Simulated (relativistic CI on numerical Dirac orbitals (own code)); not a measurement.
Computed by Dirac-Coulomb-Breit CI, KLI orbitals optimised for each configuration, model QED (radiative potential, 1s self-energy scaled to tabulated hydrogen-like ionisation energies), unscaled Slater integrals (own radial code, finite nucleus).

The strongest absorption lines from the ground level of an ion, among the configurations computed and to levels below about 1280 eV (vacuum wavelength in nm, gf): 1.5408 (0.00033), 1.8490 (0.00081), 2.5434 (1.9), 3.0116 (0.66).

Q: Which ion is it?
A. Ac57+
B. Es67+
C. Au47+
D. Ac55+

A: A. Ac57+ has 32 electrons and the ground level 4s²4p² ³P0; the strongest line goes to 4s²4p4d ³D°1. The pattern of lines fixes the number of electrons, and along that sequence the line energies rise steadily with the charge (about as its square where n changes within one kind of shell, about linearly where n is kept but much faster in heavy ions where fine structure, which grows about as Z⁴, sets the gap, and irregularly where shells cross), which fixes Z. Configurations outside the model, such as inner-shell arrays, can give stronger lines. At this charge energies of transitions that change n are usually good to better than 1 %, and those within a shell (Δn = 0) to a few per cent.

LS names give the leading component of a level, which can be under half, so a name can repeat, a term be missing and a line seem to break the LS rules.

The calculation behind this took 1.4 s of wall time on one thread (processor not recorded).
